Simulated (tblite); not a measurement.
Compound: C₈H₁₀.
Numbering: `[CH:1]#[C:2][CH:3]1[CH2:4][C:5]2([CH2:6][CH2:7]2)[CH2:8]1` (hydrogens: H9 on C1; H10 on C3; H11, H12 on C4; H13, H14 on C6; H15, H16 on C7; H17, H18 on C8)

Computed with GFN2-xTB (tblite), gas phase: Langevin dynamics at 200 K from the optimised GFN2-xTB geometry, time step 0.5 fs, friction 0.01 fs⁻¹, 2000 steps. The instantaneous temperature is 2·E(kin)/(3Nk) with all 3N coordinates.

```
t (fs)  T (K)  E(pot) above start (eV)  C1≡C2 (Å)  C2–C3 (Å)  C3–C4 (Å)  C4–C5 (Å)  C5–C6 (Å)  C1–H9 (Å)
     0    170                    0.000      1.197      1.441      1.549      1.519      1.493      1.049
    25     92                    0.193      1.195      1.449      1.542      1.515      1.483      1.056
    50    127                    0.198      1.197      1.451      1.545      1.536      1.506      1.046
    75    114                    0.347      1.202      1.422      1.553      1.501      1.490      1.054
   100    188                    0.206      1.205      1.444      1.554      1.508      1.503      1.051
   125    169                    0.381      1.185      1.460      1.537      1.542      1.500      1.023
   150    160                    0.393      1.206      1.495      1.536      1.533      1.471      1.083
   175    194                    0.273      1.213      1.443      1.531      1.552      1.533      1.019
   200    153                    0.364      1.200      1.428      1.569      1.519      1.487      1.078
   225    189                    0.256      1.194      1.413      1.565      1.505      1.498      1.038
   250    186                    0.344      1.202      1.457      1.569      1.502      1.517      1.061
   275    189                    0.357      1.204      1.449      1.520      1.498      1.477      1.038
   300    163                    0.484      1.203      1.457      1.547      1.505      1.451      1.070
   325    216                    0.386      1.187      1.435      1.584      1.514      1.501      1.050
   350    216                    0.438      1.193      1.441      1.582      1.497      1.499      1.050
   375    171                    0.388      1.201      1.423      1.565      1.497      1.503      1.064
   400    245                    0.376      1.212      1.421      1.532      1.520      1.518      1.031
   425    203                    0.482      1.183      1.485      1.542      1.497      1.518      1.060
   450    188                    0.504      1.198      1.466      1.530      1.533      1.523      1.037
   475    238                    0.410      1.213      1.456      1.544      1.557      1.474      1.069
   500    272                    0.432      1.190      1.463      1.539      1.546      1.454      1.046
   525    290                    0.458      1.194      1.456      1.575      1.533      1.440      1.042
   550    176                    0.560      1.210      1.418      1.565      1.534      1.431      1.074
   575    188                    0.544      1.180      1.452      1.577      1.537      1.496      1.039
   600    244                    0.278      1.196      1.424      1.580      1.507      1.486      1.068
   625    187                    0.466      1.211      1.432      1.564      1.518      1.499      1.022
   650    199                    0.384      1.196      1.467      1.540      1.533      1.500      1.078
   675    181                    0.327      1.198      1.446      1.562      1.516      1.497      1.028
   700    222                    0.369      1.199      1.438      1.554      1.501      1.510      1.073
   725    171                    0.427      1.186      1.476      1.538      1.503      1.515      1.040
   750    146                    0.372      1.199      1.463      1.522      1.543      1.507      1.033
   775    194                    0.283      1.208      1.434      1.512      1.535      1.465      1.056
   800    156                    0.353      1.218      1.456      1.578      1.523      1.483      1.057
   825    164                    0.356      1.176      1.444      1.594      1.504      1.483      1.052
   850    158                    0.349      1.194      1.463      1.520      1.524      1.456      1.033
   875    166                    0.310      1.220      1.435      1.535      1.516      1.467      1.081
   900    170                    0.323      1.197      1.415      1.564      1.519      1.485      1.047
   925    228                    0.336      1.182      1.468      1.602      1.517      1.476      1.049
   950    170                    0.357      1.198      1.418      1.565      1.497      1.550      1.066
   975    161                    0.391      1.219      1.417      1.520      1.504      1.509      1.041
  1000    143                    0.364      1.190      1.438      1.560      1.520      1.507      1.056
```

**Question.** From 500 fs on, how do temperature and potential energy compare with equipartition?

**Answer.** The mean temperature of these 21 frames is 190 K against the target 200 K, and the mean potential energy 0.38 eV against 48 × kT/2 = 0.41 eV for 48 classical harmonic modes. For 18 atoms in a canonical ensemble the temperature itself scatters by T·√(2/(3N)) = 38 K; here its standard deviation is 39 K. The whole run lasts only 10 friction times of 100 fs, so these averages carry a wide statistical error.

**Question.** What are the kinetic and total energies of the listed frame with the highest potential energy?

**Answer.** The one at 550 fs, 0.560 eV above the start. Its kinetic energy is 3NkT/2 = 0.409 eV at 176 K, so the sum is 0.97 eV; over the listed frames the sum runs from 0.39 to 1.13 eV, since the thermostat adds and removes energy.

**Question.** How much do the listed bonds fluctuate from 500 fs on?

**Answer.** 
| bond | at the start (Å) | mean (Å) | standard deviation (Å) |
| --- | --- | --- | --- |
| C1≡C2 | 1.197 | 1.198 | 0.012 |
| C2–C3 | 1.441 | 1.444 | 0.018 |
| C3–C4 | 1.549 | 1.555 | 0.025 |
| C4–C5 | 1.519 | 1.520 | 0.014 |
| C5–C6 | 1.493 | 1.486 | 0.027 |
| C1–H9 | 1.049 | 1.052 | 0.017 |

The motion is classical and holds no zero-point motion.

The cost below is that of the whole dynamics run. The run took 11 s wall on one thread, Intel Xeon Platinum 8488C (x86_64) (shared host), and the process peaked at 0.18 GiB of memory.
